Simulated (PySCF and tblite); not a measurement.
Results of a calculation; reference values are marked as such.
Bond rotations in several molecules: saddles from GFN2-xTB searches, energies PBE0/pcSseg-1 + D3(BJ) // B3LYP-D3(BJ)/def2-SVP, GFN2-xTB thermal terms, Eyring rates at 298.15 K with equivalent paths and no tunnelling (PySCF, tblite). ΔE(end) is the energy of the other minimum.

Problem. Order these motions by free-energy barrier at 298.15 K, lowest first.
A. [CH2:1]=[C:2]([CH3:3])[CH:4]=[S:5]: rotation about the C2–C4 bond (torsion C1–C2–C4–S5 from -180° to 0°, rising)
B. [CH3:1][NH:2][B:3]([F:4])[F:5]: rotation about the B3–N2 bond (torsion F4–B3–N2–C1 from 180° to 360°, rising)
C. [O:1]=[C:2]([OH:3])[CH2:4][CH2:5][Cl:6]: rotation about the C2–O3 bond (torsion O1–C2–O3–H from 0° to 180°, rising)
D. [CH2:1]=[C:2]([Cl:3])[C:4]([CH3:5])=[S:6]: rotation about the C2–C4 bond (torsion C1–C2–C4–C5 from -180° to 0°, rising)

Solution. D (4.3 kcal/mol), A (9.5 kcal/mol), C (12.5 kcal/mol), B (20.2 kcal/mol).

Problem. Give the values.

Solution. 
```tsv
molecule	motion	ΔE‡ (kcal/mol)	ΔG‡	ΔE(end)	k (s⁻¹)
[CH2:1]=[C:2]([Cl:3])[C:4]([CH3:5])=[S:6]	rotation about the C2–C4 bond (torsion C1–C2–C4–C5 from -180° to 0°, rising)	4.4	4.3	0.8	8×10⁹
[CH2:1]=[C:2]([CH3:3])[CH:4]=[S:5]	rotation about the C2–C4 bond (torsion C1–C2–C4–S5 from -180° to 0°, rising)	9.6	9.5	3.7	1.4×10⁶
[O:1]=[C:2]([OH:3])[CH2:4][CH2:5][Cl:6]	rotation about the C2–O3 bond (torsion O1–C2–O3–H from 0° to 180°, rising)	13.5	12.5	5.9	8590
[CH3:1][NH:2][B:3]([F:4])[F:5]	rotation about the B3–N2 bond (torsion F4–B3–N2–C1 from 180° to 360°, rising)	21.1	20.2	same	0.037
```

Such barriers can be off by 1 to 3 kcal/mol. Paths on which GFN2-xTB and DFT differ by 4 kcal/mol or more were left out.

For scale, the study of C=C(Cl)C(C)=S took 120 s on 1 thread of INTEL XEON PLATINUM 8581C @ 2.10GHz, on a host shared with other jobs (rough), peak memory 0.74 GiB, launched as `OMP_NUM_THREADS=1 python ens_run.py task.json out`.

Hardware for the timed runs behind this: one thread of Arm Neoverse V1 or Intel Xeon Platinum 8581C. The machines were shared with other jobs.
